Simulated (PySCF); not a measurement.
Radial density of Ra⁶⁶⁺ (radium, charge +66)

M06-2X, [Ar] 3d4, high-spin 5D determinant. All numbers are calculated (PySCF 2.14, the non-relativistic Hamiltonian (point nucleus), in an even-tempered Gaussian basis (16 s from 20 bohr⁻², ratio 2.5; 10 p from 26 bohr⁻², ratio 2.5; 7 d from 26 bohr⁻², ratio 2.5; 4 f from 95 bohr⁻², ratio 2.7; 3 g from 140 bohr⁻², ratio 2.7)).

| r (bohr) | 4πr²ρ (e/bohr) | 4πr²(ρα − ρβ) |
| --- | --- | --- |
| 0.000297 | 0.5147 | 0.0000 |
| 0.000499 | 1.405 | -0.0001 |
| 0.000840 | 3.745 | -0.0002 |
| 0.00141 | 9.579 | -0.0005 |
| 0.00238 | 22.88 | -0.0012 |
| 0.00400 | 48.70 | -0.0025 |
| 0.00672 | 85.76 | -0.0040 |
| 0.0113 | 112.3 | 0.0020 |
| 0.0190 | 106.1 | 0.1010 |
| 0.0320 | 119.1 | 1.1763 |
| 0.0538 | 146.8 | 8.1900 |
| 0.0905 | 88.60 | 26.8762 |
| 0.152 | 91.38 | 25.6498 |
| 0.256 | 17.15 | 3.2287 |
| 0.431 | 0.1488 | 0.0250 |

A non-relativistic calculation at this Z misses sizeable relativistic shifts. Spin-orbit coupling is strong in this species (close to jj coupling), so the high-spin LS determinant is a model state, not a physical level.

Where is the radial spin density 4πr²(ρα − ρβ) most negative, and why is it negative at all?

Around r = 0.00672 bohr, down to -0.0040 e/bohr: exchange with the open shell polarises the paired shells in an unrestricted calculation.
